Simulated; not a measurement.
Reactions of `C[SiH](S)Cl`.

Calculated with an electronic-structure code (gas phase, PBE0-D4/def2-TZVP geometries, no zero-point term in ΔE). CBS: MP2 limit from def2 TZ/QZ plus the TZ coupled-cluster correction, frozen cores. This one scheme is used for every species, atoms too. Functionals use def2-TZVPP. No spin–orbit coupling; open shells (•) take unrestricted orbitals. Spin–orbit coupling would lower the free atoms: a little for Cl. Bonds to Br, Se are less sure, by a few kJ/mol each and by 10 to 20 or more in all where they break to atoms, as the def2 sets lack core-valence functions. Scalar relativity is left out up to krypton. One conformer a species, not always the lowest. Close contacts that the SMILES don't draw, and that count in the energies: Cl···B 2.25 Å in `B[SiH2][SiH](C)Cl`.

| reaction | ωB97X-V (kcal/mol) | CCSD(T)/CBS(def2) (kcal/mol) |
| --- | --- | --- |
| `C[SiH](S)Cl` + H₂O → `O[SiH](S)Cl` + CH₄ | -24.7 | -23.8 |
| `C[SiH](S)Cl` + `B[SiH2]CF` → `B[SiH2][SiH](C)Cl` + `FCS` | 19.6 | 20.0 |
| `C[SiH](S)Cl` + `NC(=O)[SiH2]Cl` → `CNC(=O)[SiH2]Cl` + `S[SiH2]Cl` | 16.6 | 17.2 |
| `C[SiH](S)Cl` + Cl• → `C[SiH]([S])Cl`• + HCl | -12.5 | -12.5 |
| `C[SiH](S)Cl` + H₂S → `S[SiH](S)Cl` + CH₄ | -12.8 | -13.3 |
| `C[SiH](S)Cl` + `ClB(Cl)[SeH]` → `C[Se]B(Cl)Cl` + `S[SiH2]Cl` | 11.9 | 11.6 |
| `C[SiH](S)Cl` + `CF` → `C[SiH](Cl)CF` + H₂S | 17.9 | 18.7 |
| `C[SiH](S)Cl` + HBr → `C[SiH](Cl)Br` + H₂S | -8.6 | -9.0 |
| `C[SiH](S)Cl` + H₂O → `C[SiH](O)Cl` + H₂S | -10.6 | -9.4 |
| `C[SiH](S)Cl` + NH₃ → `C[SiH](N)S` + HCl | 11.8 | 11.8 |

Largest T1 diagnostic: 0.015, for `NC(=O)[SiH2]Cl`.

Wall times of runs on species here (2 to 13 atoms): PBE0-D4/def2-TZVPP single point (23 runs), 0.2 to 8 s each on 2 to 4 threads, plus one NVIDIA H100 GPU for one of the runs; PBE0-D4/def2-TZVP vibrational analysis (18 runs), 0.8 s to 2.6 min each on 2 to 4 threads. They ran on various AMD EPYC, Arm Neoverse and Intel Xeon processors (where recorded). Some hosts and some GPUs were shared, and the program was a development build.
